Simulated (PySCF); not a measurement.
These are TPSSh-D3(BJ)/def2-TZVP // r2SCAN-D4/def2-SVP in PySCF values and carry that method's errors. All species are isolated molecules in the gas phase. One relaxed conformer stands for a flexible species; it need not be the lowest. 

Reference species: [Zr(OCH3)4] (neutral, multiplicity 1).

```
Property                Value
-------------------  --------
coordination number         4
HOMO–LUMO gap         6.63 eV
LUMO                 -0.07 eV
```

After one change: the coordination number is nearly the same; the HOMO–LUMO gap falls by 1.65 eV; the LUMO drops by 3.22 eV.

### Question
Name the change that produced these shifts. The new species is one of these.
(A) [Zr(OCH3)2(Br)2]
(B) [Zr(Br)4]
(C) [Zr(OCH3)(Br)3]
(D) [Zr(OCH3)3(Br)]

### Answer
B, [Zr(Br)4]
